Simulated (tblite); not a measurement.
C₈H₇F₃OSi.
Z-matrix (Å and degrees, GFN2-xTB geometry), rows numbered from 1:
```
O 
C   1  1.2162
C   2  1.4619  1  120.82
C   3  1.3476  2  130.88  1  -157.93
C   4  1.4290  3  130.10  2     1.16
Si  5  1.9043  4  115.44  3   165.55
C   5  1.3602  4  124.70  3   -17.54
C   7  1.4206  5  129.08  4    -0.78
C   8  1.3523  7  129.21  5    17.25
C   9  1.5142  2  112.19  1   -19.54
F  10  1.3382  9  112.24  2   -51.80
F  10  1.3484  9  112.60  2  -170.81
F  10  1.3378  9  112.70  2    69.74
H   3  1.0842  2  111.28  1    18.42
H   4  1.0853  3  115.89  2   177.16
H   6  1.4639  5  107.19  4    63.41
H   6  1.4606  5  108.37  4  -176.32
H   6  1.4626  5  107.66  4   -55.30
H   7  1.0828  5  116.95  4  -176.94
H   8  1.0844  7  114.22  5  -165.31
```

Computed values, GFN2-xTB/tblite, gas phase, harmonic and unscaled. Errors from tens to a few hundred cm⁻¹ against measured bands are possible. Modes of hydrogen on silicon can be 10 to 20 % off. One conformer, not necessarily the lowest.

Harmonic wavenumbers (cm⁻¹): 32.0, 46.9, 60.8, 74.5, 141.4, 175.7, 203.5, 223.0, 248.1, 281.5, 321.5, 333.6, 400.9, 461.8, 488.5, 501.5, 512.2, 539.2, 560.4, 570.5, 605.1, 675.0, 704.6, 735.5, 760.5, 772.3, 781.1, 815.3, 848.7, 876.9, 916.1, 941.6, 949.3, 1043.8, 1067.5, 1084.9, 1108.4, 1204.8, 1217.5, 1262.8, 1343.5, 1368.8, 1403.6, 1529.9, 1615.9, 1624.5, 1679.3, 2266.7, 2278.4, 2293.7, 3020.5, 3044.0, 3053.3, 3055.5.

A = 1545, B = 380.8, C = 328.0 MHz; mass 204.022 u (most abundant isotopes); point group C1, symmetry number 1.

Question: Zero-point energy?

Answer: Half the sum of the wavenumbers: 27063 cm⁻¹ = 323.75 kJ/mol.

Question: Give the ideal-gas entropy at 500 K and 1 bar in the rigid-rotor, harmonic-oscillator model (classical rotation).

Answer: Translation 185.93, rotation 139.45, vibration 294.17: S = 619.6 J/(mol K).

Question: And Cp and H(500 K) − H(0)?

Answer: Cp = 299.21 J/(mol K), of which vibrations give 265.95 (their classical limit is 54 R = 449.0); H(500 K) − H(0) = 89.70 kJ/mol without the zero-point energy, 73.07 from vibrations.

Question: What must be added to the electronic energy to get the Gibbs energy at 500 K and 1 bar?

Answer: ZPE + [H(500 K) − H(0)] − T·S = 323.75 + 89.70 − 309.78 = 103.67 kJ/mol.

Question: Blend soft modes into free rotors: weight 1/[1 + (100 cm⁻¹/ν̃)⁴] for the oscillator and the rest for a rotor with moment μB/(μ + B), μ = h/(8π²ν), B = 10⁻⁴⁴ kg m². What vibrational entropy results?

Answer: 266.25 J/(mol K) in place of 294.17, which changes −T·S at 500 K by +13.96 kJ/mol.

Hindered rotation and anharmonicity are outside this model. Other conformers, if any are populated, would add a mixing term that is left out. The structure is chiral; the term R ln 2 for an equal mix with its mirror image is left out.

Time: 1.1 s of wall time. Hardware: an Arm Neoverse V2 with one thread, on a shared host. This covers the Hessian and the dipole derivatives.
